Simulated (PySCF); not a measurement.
Dipole moment (D) of eight compounds of closed-shell metals: PBE beside M06-2X, computed with PySCF for isolated molecules in the bases named; differences from unrounded values. The eight are the first of their class met in an unordered collection, after screening for sound electronic states; none was chosen by its value, except that the dipole had to exceed 0.05 D. Each molecule has one DFT geometry for both levels.

```
molecule                                                                                                                                        basis  M06-2X
------------------------------------------------------------------------------------------------------------------------------------------  ---------  ------
Al(OH)(PH2)2 (AlH₅OP₂), SMILES [PH2][Al]([PH2])[OH]                                                                                         def2-TZVP    1.72
Al(CF3)(Cl)2 (CAlCl₂F₃), SMILES [Al]([Cl])([Cl])[C](F)(F)F                                                                                  def2-TZVP    1.09
CH3BrOZn, SMILES C[O][Zn][Br]                                                                                                               def2-TZVP    1.38
Ga(F)(OH)2(SH2) (FGaH4O2S), SMILES S.[F][Ga]([OH])[OH] (of its parts, which are bonded in the computed structure), neutral, multiplicity 1  def2-TZVP    2.44
Ga(Br)2(OH) (Br2GaHO), SMILES [OH][Ga]([Br])[Br]                                                                                            def2-TZVP    1.34
Ga(Me)(NH2)2 (CH7GaN2), SMILES [CH3][Ga]([NH2])[NH2]                                                                                        def2-TZVP    0.18
Ga(Me)(PH2)2 (CH₇GaP₂), SMILES [CH3][Ga]([PH2])[PH2]                                                                                        def2-TZVP    1.62
CH₃AlBrFO, SMILES [O](C)[Al]([Br])[F]                                                                                                       def2-TZVP    2.14
```

**Question.** Estimate the PBE values and say how PBE differs from M06-2X over the set. (The exact figures need the calculation; the answer reports its results.)

**Answer.** 
| molecule | PBE | difference |
|---|---|---|
| Al(OH)(PH2)2 (AlH₅OP₂), SMILES [PH2][Al]([PH2])[OH] | 1.64 | -0.08 |
| Al(CF3)(Cl)2 (CAlCl₂F₃), SMILES [Al]([Cl])([Cl])[C](F)(F)F | 0.78 | -0.31 |
| CH3BrOZn, SMILES C[O][Zn][Br] | 1.33 | -0.06 |
| Ga(F)(OH)2(SH2) (FGaH4O2S), SMILES S.[F][Ga]([OH])[OH] (of its parts, which are bonded in the computed structure), neutral, multiplicity 1 | 2.37 | -0.07 |
| Ga(Br)2(OH) (Br2GaHO), SMILES [OH][Ga]([Br])[Br] | 1.29 | -0.05 |
| Ga(Me)(NH2)2 (CH7GaN2), SMILES [CH3][Ga]([NH2])[NH2] | 0.27 | 0.09 |
| Ga(Me)(PH2)2 (CH₇GaP₂), SMILES [CH3][Ga]([PH2])[PH2] | 1.59 | -0.03 |
| CH₃AlBrFO, SMILES [O](C)[Al]([Br])[F] | 2.01 | -0.14 |
PBE lies below M06-2X in 7 and above it in 1 of the eight; the mean signed difference is -0.08 and the largest -0.31 D.
